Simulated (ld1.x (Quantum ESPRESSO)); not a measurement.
Co (Z = 27): ultrasoft pseudisation with Wu–Cohen, scalar-relativistic reference atom.

Input for ld1.x (Quantum ESPRESSO) 7.5:

```
&input
   title='Co', zed=27., rel=1, dft='WC', iswitch=3,
   config='[Ar] 3d7 4s2 4p0',
   nld=3, rlderiv=1.60, eminld=-10.0, emaxld=5.0, deld=0.04
 /
 &inputp
   pseudotype=3, tm=.true., lloc=-2, rcloc=1.10,
   nlcc=.true.,
   file_pseudopw='Co.UPF', file_wfcaegen='ae.wfc', file_wfcncgen='nc.wfc', file_beta='beta', file_chi='chi', file_wfcusgen='us.wfc'
 /
6
3S  1  0   2.00   0.00  1.15  1.35  0.0
4S  2  0   2.00   0.00  1.15  1.35  0.0
3P  2  1   6.00   0.00  1.15  1.45  0.0
4P  3  1   0.00   0.00  1.15  1.45  0.0
3D  3  2   7.00   0.00  1.00  1.25  0.0
3D  3  2   0.00  -0.10  1.00  1.25  0.0
 &test
   configts(1)='3s2 3p6 3d7 4s2 4p0'
 /
```

Command:

```bash
ld1.x < Co.in > Co.out
```

Resulting log (shortened: banner, matrices, multipoles, cross overlaps and the repeated all-electron block are left out):

```
Program LD1 v.7.5
     --------------------------- All-electron run ----------------------------

     Co
     scalar relativistic calculation

     atomic number is 27.00
     dft =WC   lsd =0 sic =0 latt =0  beta=0.20 tr2=1.0E-14
     Exchange-correlation= WC
                           (   1   4  11   4   0   0   0)
     mesh =1193 r(mesh) =  99.89935 a.u. xmin = -7.00 dx = 0.01250
     1 Ry =  13.60569312 eV, c = 137.03599908

     n l     nl                  e(Ry)          e(Ha)          e(eV)
     1 0     1S 1( 2.00)      -557.9187      -278.9594     -7590.8708
     2 0     2S 1( 2.00)       -66.0439       -33.0219      -898.5728
     2 1     2P 1( 6.00)       -56.5922       -28.2961      -769.9764
     3 0     3S 1( 2.00)        -7.5106        -3.7553      -102.1876
     3 1     3P 1( 6.00)        -4.8182        -2.4091       -65.5551
     3 2     3D 1( 7.00)        -0.6054        -0.3027        -8.2369
     4 0     4S 1( 2.00)        -0.4046        -0.2023        -5.5048
     4 1     4P 1( 0.00)        -0.0906        -0.0453        -1.2327

     final scf error:  5.7E-15 reached in  27 iterations

     Etot =   -2785.448441 Ry,   -1392.724220 Ha,  -37897.956695 eV

     Ekin =    2821.382273 Ry,    1410.691137 Ha,   38386.861392 eV
     Encl =   -6673.982381 Ry,   -3336.991191 Ha,  -90804.156191 eV
     Eh   =    1184.920154 Ry,     592.460077 Ha,   16121.659985 eV
     Exc  =    -117.768486 Ry,     -58.884243 Ha,   -1602.321881 eV

     normalization and overlap integrals

     s(1S/1S) =  1.000000  <r> =   0.0562  <r2> =    0.0042  r(max) =   0.0366
     s(2S/2S) =  1.000000  <r> =   0.2556  <r2> =    0.0771  r(max) =   0.2131
     s(2P/2P) =  1.000000  <r> =   0.2250  <r2> =    0.0622  r(max) =   0.1723
     s(3S/3S) =  1.000000  <r> =   0.7740  <r2> =    0.6922  r(max) =   0.6648
     s(3P/3P) =  1.000000  <r> =   0.8162  <r2> =    0.7871  r(max) =   0.6816
     s(3D/3D) =  1.000000  <r> =   1.0716  <r2> =    1.5581  r(max) =   0.6648
     s(4S/4S) =  1.000000  <r> =   2.8689  <r2> =    9.6056  r(max) =   2.3202
     s(4P/4P) =  1.000000  <r> =   4.3741  <r2> =   23.3523  r(max) =   3.1714

     ------------------------ End of All-electron run ------------------------

     --------------------- Generating US pseudopotential ---------------------

      Generating local potential from pseudized AE potential:
      Matching radius rcloc =   1.1000
      Enforcing V''(0)=0 (lloc=-2)

      Local pseudo, rcloc= 1.110 Estimated cut-off energy=    25.73 Ry

      Computing core charge for nlcc:

       r > 0.37 : true rho core
       r < 0.37 : rho core = a sin(br)/r    a=  55.36  b=   7.11

      Integrated core pseudo-charge :   3.91

      Wfc   3S  rcut= 1.138  Using Troullier-Martins method
      Wfc-us  3S rcutus= 1.355  Estimated cut-off energy=    29.84 Ry

      Wfc   4S  rcut= 1.138  Using Troullier-Martins method
      Wfc-us  4S rcutus= 1.355  Estimated cut-off energy=    61.35 Ry

      Wfc   3P  rcut= 1.138  Using Troullier-Martins method
      Wfc-us  3P rcutus= 1.461  Estimated cut-off energy=    39.96 Ry

      Wfc   4P  rcut= 1.138  Using Troullier-Martins method
      Wfc-us  4P rcutus= 1.461  Estimated cut-off energy=    75.52 Ry

      Wfc   3D  rcut= 1.004  Using Troullier-Martins method
      Wfc-us  3D rcutus= 1.258  Estimated cut-off energy=    72.81 Ry

      Wfc   3D  rcut= 1.004  Using Troullier-Martins method
      Wfc-us  3D rcutus= 1.258  Estimated cut-off energy=    75.92 Ry

     ------------------- End of pseudopotential generation -------------------

     Computing logarithmic derivative in   1.60469
     Computing logarithmic derivative in   1.60469
     Computing the partial wave expansion
     R is outside the sphere for l=    0 j= 0.00
     R is outside the sphere for l=    0 j= 0.00
     R is outside the sphere for l=    1 j= 0.00
     R is outside the sphere for l=    1 j= 0.00
     R is outside the sphere for l=    2 j= 0.00
     R is outside the sphere for l=    2 j= 0.00

     ---------------------- Testing the pseudopotential ----------------------

     Co
     scalar relativistic calculation

     atomic number is 27.00   valence charge is 17.00
     dft =WC   lsd =0 sic =0 latt =0  beta=0.20 tr2=1.0E-14
     mesh =1193 r(mesh) =  99.89935 xmin = -7.00 dx = 0.01250

     n l     nl             e AE (Ry)        e PS (Ry)    De AE-PS (Ry)
     1 0     3S   1( 2.00)       -7.51065       -8.03122        0.52057  !
     2 1     3P   1( 6.00)       -4.81821       -5.33032        0.51211  !
     3 2     3D   1( 7.00)       -0.60540       -1.08303        0.47763  !
     2 0     4S   1( 2.00)       -0.40459       -0.29086       -0.11373  !
     3 1     4P   1( 0.00)       -0.09060       -0.11778        0.02718  !

     eps = 5.2E-15  iter = 27

     Etot =   -2785.448441 Ry,   -1392.724220 Ha,  -37897.956695 eV
     Etotps =  -305.351746 Ry,    -152.675873 Ha,   -4154.522144 eV

     Ekin =      88.785348 Ry,      44.392674 Ha,    1207.986198 eV
     Encl =    -588.573375 Ry,    -294.286688 Ha,   -8007.948725 eV
     Ehrt =     242.796053 Ry,     121.398026 Ha,    3303.408584 eV
     Ecxc =     -45.804555 Ry,     -22.902277 Ha,    -623.202716 eV
     (Ecc =     -14.382545 Ry,      -7.191272 Ha,    -195.684490 eV)
     Epseu=      -2.555216 Ry,      -1.277608 Ha,     -34.765486 eV

     ---------------------- End of pseudopotential test ----------------------
```

A Bessel basis up to 400 Ry misses an occupied level by 0.46 Ry, so cutoffs and ghosts were not judged. Its overlap operator is not positive definite in a basis up to 400 Ry (lowest eigenvalue s -2.18), so the file is unfit for use: the generalised eigenproblem breaks down once the basis is large enough, and its test numbers describe a broken file. The potential misses its own reference levels by up to 7.1 eV, so it is not fit for use.

Generation and configuration tests took about 2.1 s on one core of a shared server CPU.
